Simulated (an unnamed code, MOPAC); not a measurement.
Si29H27(NH2)9 nanodot, groups spread as far apart as possible, neutral singlet in the gas phase. 

Cartesian coordinates (Å):
```xyz
83

Si     0.3350     0.1232     0.1360
Si    -1.0842    -1.1828     1.4144
Si    -1.0306     1.3953    -1.2284
Si     1.6175    -1.2539    -1.2297
Si     1.6400     1.5054     1.4928
Si    -2.4791    -2.5894     0.1513
Si    -2.4157     0.1048    -2.6219
Si    -2.5412     0.0737     2.7595
Si    -2.4613     2.8058    -0.0148
Si     0.2972    -2.6023    -2.6365
Si     0.1227    -2.5781     2.8590
Si     0.2088     2.7819    -2.6536
Si     0.1704     2.7651     2.8467
Si     2.8584    -2.7334     0.1079
Si     3.0332     0.1056    -2.5328
Si     2.9795     0.0666     2.8005
Si     2.9406     2.9413     0.1136
Si    -3.8117    -1.3555    -1.3601
Si    -3.8493     1.6054     1.4799
Si    -1.2301    -3.9134    -1.3665
Si    -1.1705    -1.3524    -4.0113
Si    -1.3255     1.5080     4.1810
Si    -1.2401     4.1356     1.5304
Si     1.5574    -4.0041     1.6292
Si     1.6770    -1.3513     4.1766
Si     1.7791     1.5383    -3.9381
Si     1.6478     4.1974    -1.4260
Si     4.2667    -1.4743     1.5426
Si     4.3277     1.6281    -1.2715
H      0.9867     3.6517     3.7634
H      3.9591    -0.7525    -3.3661
H      3.9109     0.8819     3.6729
H     -4.4587    -2.3352    -2.3173
H     -4.9307    -0.6039    -0.6879
H     -4.9985     0.9205     0.7871
H     -4.4599     2.6067     2.4394
H     -2.2038    -4.5361    -2.3481
H     -0.5255    -5.0624    -0.6917
H     -2.1412    -2.3183    -4.6574
H     -0.4763    -0.6112    -5.1223
H     -2.2735     2.5005     4.8172
H     -0.6261     0.7751     5.2938
H     -2.2179     4.7900     2.4830
H     -0.4567     5.2458     0.8803
H      0.8224    -5.1283     0.9482
H      2.5405    -4.6460     2.5866
H      1.0215    -0.5873     5.2966
H      2.6359    -2.3314     4.8185
H      1.1390     0.7780    -5.0690
H      2.7603     2.5092    -4.5599
H      0.9246     5.3323    -0.7481
H      2.6424     4.8189    -2.3812
H      4.9198    -2.4002     2.5463
H      5.3784    -0.8023     0.7786
H      5.4142     0.9527    -0.4756
H      5.0026     2.5568    -2.2546
N     -3.4234    -3.3977     1.4318
H     -2.7929    -3.8494     2.1208
H     -4.1334    -4.0703     1.1182
N      3.9557     4.0946     0.9812
H      4.6859     3.6951     1.5811
H      3.4624     4.8309     1.4977
N     -3.3573     3.6193    -1.3192
H     -4.0650     4.3090    -1.0407
H     -2.7077     4.0353    -2.0139
N      3.6378    -3.8438    -1.0557
H      4.0703    -4.6817    -0.6482
H      4.3336    -3.3851    -1.6583
N     -3.2365     1.3747    -3.5663
H     -3.6856     2.0666    -2.9364
H     -3.9102     1.0598    -4.2745
N     -3.4063    -1.2040     3.6436
H     -3.7917    -1.9094     2.9843
H     -4.1317    -0.9070     4.3066
N      1.5199    -3.4927    -3.5443
H      1.1914    -4.1708    -4.2403
H      2.2090    -3.9360    -2.9127
N     -1.1684    -3.4761     3.6887
H     -0.8843    -4.1530     4.4062
H     -1.8799    -2.8267     4.0747
N     -1.0680     3.6713    -3.5171
H     -1.7526     3.0102    -3.9324
H     -0.7664     4.3543    -4.2219
```
Charge 0, multiplicity 1.

All levels are single points at this geometry (PBE-D3(BJ)/def2-SVP); Pople sets use spherical d functions. Orbital energies aren't observables, and empty levels follow the basis.

PBE-D3(BJ)/def2-SVP in the unnamed code gives dipole (D) = 2.33.

**Question.** Estimate the dipole (D) from each of these levels: PBE0-D3(BJ)/def2-SVP in the unnamed code; AM1 in MOPAC; PM3 in MOPAC; PM6 in MOPAC; PM7 in MOPAC.

**Answer.** 
| level | dipole (D) |
|---|---|
| PBE0-D3(BJ)/def2-SVP in the unnamed code | 2.36 |
| AM1 in MOPAC | 2.04 |
| PM3 in MOPAC | 1.36 |
| PM6 in MOPAC | 3.04 |
| PM7 in MOPAC | 2.69 |
